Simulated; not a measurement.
A made-up structure of CH3B2Si, doublet:

B1  (-0.350, 0.876, -0.132)
C2  (0.164, 0.114, 0.781)
B3  (0.649, -0.448, 1.852)
Si4  (0.491, -1.331, 0.041)
H5  (0.465, 1.536, -0.787)
H6  (-1.579, 0.800, -0.248)
H7  (0.161, -1.546, -1.507)
(Å)

It is relaxed with PBE-D4/def2-SVP and then PBE0-D4/def2-TZVP. Atoms count as bonded within 1.22 times the sum of their covalent radii (H–H: 0.88 Å). The end point is not checked to be a true minimum.

**Question.** Does its bonding change? (Judge from chemistry; the calculation decides.)

**Answer.** The calculation gives: Yes. Formed: none; broken: B1–Si4.

Where it ends: The first stage lowers the energy by 2.42 eV in 8 steps. It ends as CH₃B₂Si ([BH2][C]1[B][SiH]1):
```
atom    x (Å)    y (Å)    z (Å)
  B1  -0.4379   1.0715  -0.1963
  C2   0.1658   0.0739   0.7314
  B3   0.7216  -0.6922   1.7941
 Si4   0.6213  -1.6161   0.1470
  H5   0.2666   1.7983  -0.8347
  H6  -1.6255   1.1162  -0.3369
  H7   0.2883  -1.7517  -1.3044
```

Labels in which every atom is bracketed show which atoms are joined, not bond orders.

For scale, one of the runs: PBE0-D4/def2-TZVP relaxation, 148 basis functions, launched by `dft run in.yaml --threads 2 --pin off --events-out ev --progress --plain --max-ram 4352MiB`. Hardware: 2 CPU threads of an Arm Neoverse V2, shared host. Wall time about 48 s.
